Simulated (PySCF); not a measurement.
These compounds are isomers of formula C7H6F2.

A. SMILES C=C1C(CF)=C/C1=C/F
B. 2,4-difluorotoluene (C1(F)=C(C)C=CC(F)=C1)
C. `C1(F)=C(F)C=C(C)C=C1`
D. `c1cc(C(F)F)ccc1`

Spectrum 1. ¹H NMR (500 MHz, computed): δ 7.45 (m, 1H), 7.06 (m, 1H), 7.05 (m, 1H), 2.42 (s, 3H). ¹³C{¹H} NMR (computed): δ 171.7 (C), 171.5 (C), 136.9 (CH), 126.7 (C), 116.4 (CH), 109.4 (CH), 18.0 (CH3).

Spectrum 2. ¹H NMR (500 MHz, computed): δ 7.38 (m, 1H), 7.30 (m, 1H), 7.16 (m, 1H), 2.46 (s, 3H). ¹³C{¹H} NMR (computed): δ 160.3 (C), 158.4 (C), 140.2 (C), 129.7 (CH), 124.4 (CH), 124.2 (CH), 23.3 (CH3).

Spectrum 3. ¹H NMR (500 MHz, computed): δ 7.93 (m, 2H), 7.81 (m, 1H), 7.80 (m, 2H), 6.79 (t, J = 61.0 Hz, 1H). ¹³C{¹H} NMR (computed): δ 142.4 (C, t, J = 23.3 Hz), 136.5 (CH), 134.2 (CH), 133.0 (CH, t, J = 4.0 Hz), 122.8 (CH, t, J = 295.1 Hz).

Spectrum 4. ¹H NMR (500 MHz, computed): δ 7.00 (m, 1H), 6.86 (m, 1H), 5.67 (m, 2H), 5.38 (br s, 1H), 5.03 (br s, 1H). ¹³C{¹H} NMR (computed): δ 158.9 (C), 149.6 (C), 145.2 (CH), 142.2 (CH), 130.6 (C), 104.9 (CH2), 83.2 (CH2).

One computed conformer, isolated molecule, relativity neglected, equivalent nuclei averaged. J: B3LYP/pcJ-1 (spin–dipole term left out of most H,H and C,H couplings); GIAO PBE0/pcSseg-1 shieldings; geometry from GFN2-xTB; PySCF.

Scale: ¹H and ¹³C against TMS (reference shieldings calculated alike). Multiplet labels drop J under 1 Hz and among equivalent protons, and merge close values. Unscaled 3J(H,H) run several per cent high. Splittings of carbon signals by F and P are missing where no couplings were computed. Where no couplings were computed, multiplicities follow the n + 1 count of equivalent neighbours, and m marks all less simple cases (inequivalent or close neighbours, rings, F or P nearby). One-bond C–F couplings are unscaled and too large by tens of Hz. Shifts are as computed. Against solution values, carbons near 30 ppm lie about +3 ppm off and those near 130 ppm about +5 ppm. Of 1211 compounds with measured shifts, 218 miss one by over three times the rms of a fit or turn the order of signals round; such compounds aren't used in these exercises.

Problem. Which spectrum belongs to which compound?

Solution. 1–B, 2–C, 3–D, 4–A.

- Spectrum 1 (B): 7 ¹³C signals; δC 171.7 is an aromatic carbon bearing fluorine; δC 171.5 is an aromatic carbon bearing fluorine.
- Spectrum 2 (C): 7 ¹³C signals; δC 160.3 is an aromatic carbon bearing fluorine; δC 158.4 is an aromatic carbon bearing fluorine.
- Spectrum 3 (D): 5 ¹³C signals; δC 136.5 is an aromatic CH; δC 134.2 is an aromatic CH.
- Spectrum 4 (A): 7 ¹³C signals; δC 158.9 is a fully substituted alkene carbon; δC 149.6 is a fully substituted alkene carbon.

Wall times with 15 atoms in the input: PBE0/pcSseg-1 NMR shielding (4 runs), 22 to 43 s each; B3LYP/pcJ-1 indirect spin-spin coupling, 80 s. They ran on one thread of Arm Neoverse V2 (where recorded). Each time covers all that its run computed. Some hosts were shared, so the times are rough.
